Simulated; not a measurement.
The same carbene extrusion along the group F, Cl, Br.

Gas-phase electronic energies from the program, PBE0-D4/def2-TZVP geometries. CCSD(T)/CBS is the MP2 limit (def2-TZVPP, def2-QZVPP) plus CCSD(T) − MP2 in def2-TZVPP, frozen cores. This one scheme is used for every species. Functionals use def2-TZVPP. B3LYP here is the variant with VWN-RPA as its local correlation; programs differ in this. Triplets are unrestricted, without spin–orbit coupling. For Br outer-core shells are correlated without core-valence functions, which leaves a few kJ/mol of doubt a bond. Scalar relativity is left out up to krypton.

| reaction | CCSD(T)/CBS(def2) (kJ/mol) |
| --- | --- |
| `C[C@@H]1O[C@H]1F` → `FC1CO1` + `[CH2]` (triplet) | 456 |
| `C[C@H]1O[C@@H]1Cl` → `ClC1CO1` + `[CH2]` (triplet) | ? |
| `C[C@H]1O[C@@H]1Br` → `BrC1CO1` + `[CH2]` (triplet) | 458 |

Task: Fill in the missing values. (An estimate is asked.)

Result: the program gave: `C[C@H]1O[C@@H]1Cl` → `ClC1CO1` + `[CH2]` (triplet): +457.0 kJ/mol.

Largest T1 diagnostic: 0.012, for `FC1CO1`.

Wall-clock times of runs on species here: PBE0-D4/def2-TZVP vibrational analysis (7 runs), 1.9 s to 1.9 min each. They ran on 2 to 4 threads of various AMD EPYC, Arm Neoverse and Intel Xeon processors (where recorded). Some shared hosts; development build.
